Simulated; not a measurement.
The gradient vanishes at this geometry of Bi(CH3)2.

```xyz
9

Bi    -0.0039     0.0000    -1.5489
C      1.6377     0.0000     0.0077
H      1.1878     0.0000     0.9997
H      2.2567    -0.8886    -0.1165
H      2.2567     0.8886    -0.1165
C     -1.6406     0.0000     0.0054
H     -2.6141     0.0000    -0.4837
H     -1.5402    -0.8905     0.6264
H     -1.5402     0.8905     0.6264
```
Charge 0, spin multiplicity 2.

Problem. Minimum or saddle, according to PBE0-D3(BJ)/def2-TZVP with def2 ECPs, unrestricted?

Solution. First-order saddle, 88i cm⁻¹. Vibrational wavenumbers (cm⁻¹): 88i, 105, 159, 474, 478, 688, 700, 701, 785, 1185, 1197, 1442, 1446, 1449, 1451, 3061, 3064, 3161, 3161, 3170, 3173. The lowest imaginary mode moves mainly H4, H5, H3. Stepping along it and relaxing lowers the energy by 0.47 kcal/mol: the bonds are kept, in a shape that is bent, 92° (that point against this one: another conformation, C–Bi–C–H torsions 60/180° against 0/60/120/180°), and the point group is then C2v (minimum). The finite-difference Hessian keeps the D3 coordination weights fixed. At the final point <S²> = 0.75. Spin–orbit coupling is left out, which matters for heavy atoms.
